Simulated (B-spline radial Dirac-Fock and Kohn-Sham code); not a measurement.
The computed values come from a radial B-spline solver: ΔSCF Dirac-Fock with Breit, self-energy and vacuum polarisation, finite nucleus, configuration average. Free neutral atoms.

Q: Order these X-ray lines by photon energy, lowest first.
A. Ra Lγ5
B. Pb Lγ2
C. Fr Lβ2
D. Tl Lβ6
E. Hg Lβ7
F. U Lγ1

A: D (11802.5 eV), E (12157.1 eV), C (14453.2 eV), B (15097.3 eV), A (17268.5 eV), F (20163.3 eV).
